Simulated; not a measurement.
Breaking the N3–H4 bond in H3NSe (SMILES N[SeH]) (multiplicity 1 held, fragments rigid). Energies count from the point at 1.012 Å.
Geometry at that point (charge 0, multiplicity 1):
```xyz
5

Se    -0.04297     0.31559     0.23262
H     -1.26689     0.77294    -0.47788
N      0.36657    -1.22733    -0.72479
H      0.54788    -1.01069    -1.69644
H     -0.38582    -1.90097    -0.66111
```

Restricted levels (R-, RO-) in cc, def2 and unpolarised 6-31G sets keep to the state of the molecule at rest. U- levels take the lowest unrestricted solution at each point, which mixes spins at long bonds. Active spaces are followed from a long bond inwards. Levels need not reach the same state.

Cores are frozen in the correlated methods. Filled d and f shells under p-block atoms count as core.

Run with an electronic-structure code (Gaussian orbitals).

| level | energy at R = 3.238 Å (eV) |
|---|---|
| R-HF/cc-pVTZ | 8.378 |
| R-r2SCAN/cc-pVTZ | 5.908 |
| R-wB97X-V/cc-pVTZ | [?] |
| R-MP2/cc-pVTZ | 5.816 |
| U-MP2/cc-pVTZ | 4.833 |
| U-SCS-MP2/cc-pVTZ | 4.844 |
| R-CCSD(T)/cc-pVTZ | 4.151 |
| CASSCF(2,2)/cc-pVTZ | 4.180 |
| FIC-MRCISD+Q on CASSCF(2,2)/cc-pVTZ | [?] |

At so long a bond restricted coupled cluster breaks down (its curve ends too high or turns over), so the R-CCSD(T) value reflects a failure of the method and is not the bond's true energy.

Question: Complete the blanks.

Answer: 
- R-wB97X-V/cc-pVTZ, energy at R = 3.238 Å (eV): 7.290
- FIC-MRCISD+Q on CASSCF(2,2)/cc-pVTZ, energy at R = 3.238 Å (eV): 4.645

Doubts at one or more of the structures used: a restricted determinant that unrestricted orbitals would lower (R-HF/cc-pVTZ, R-r2SCAN/cc-pVTZ, R-wB97X-V/cc-pVTZ, R-MP2/cc-pVTZ, R-CCSD(T)/cc-pVTZ); a spin-contaminated determinant (U-MP2/cc-pVTZ, U-SCS-MP2/cc-pVTZ); other coupled-cluster roots lie near (R-CCSD(T)/cc-pVTZ); T1 above 0.05 (R-CCSD(T)/cc-pVTZ).

The program is a code for electronic structure.
